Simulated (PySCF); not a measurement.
SMILES C([OH2+])CCC (C4H11O (cation, charge +1)) (GFN2-xTB optimised geometry):

```
16

C      0.255    -1.372     0.000
C     -0.289     0.051     0.000
C      0.288     0.920     1.127
C     -0.136     0.397     2.483
O      0.328     1.272     3.592
H     -0.077    -1.885    -0.897
H     -0.100    -1.942     0.854
H      1.342    -1.372     0.000
H     -0.035     0.527    -0.947
H     -1.377     0.032     0.077
H      1.377     0.921     1.044
H     -0.076     1.942     0.994
H      0.286    -0.586     2.694
H     -1.222     0.350     2.579
H      1.309     1.320     3.582
H     -0.050     2.172     3.478
```

Method: PBE0/def2-TZVP (PySCF 2.14.0).

### Question
What are the frontier orbital energies?

### Answer
HOMO-2 -13.83 eV, HOMO-1 -13.65 eV, HOMO -13.48 eV, LUMO -5.69 eV, LUMO+1 -3.75 eV.

On the same geometry PySCF with PBE/def2-TZVP gives HOMO-2 -12.43 eV, HOMO-1 -12.23 eV, HOMO -12.05 eV, LUMO -6.71 eV, LUMO+1 -4.77 eV.

Meta-Löwdin charges at PBE0/def2-TZVP: C1 -0.35, C2 -0.19, C3 -0.23, C4 -0.01, O5 -0.29, H6 0.15, H7 0.11, H8 0.12, H9 0.14, H10 0.12, H11 0.12, H12 0.12, H13 0.17, H14 0.16, H15 0.42, H16 0.42.
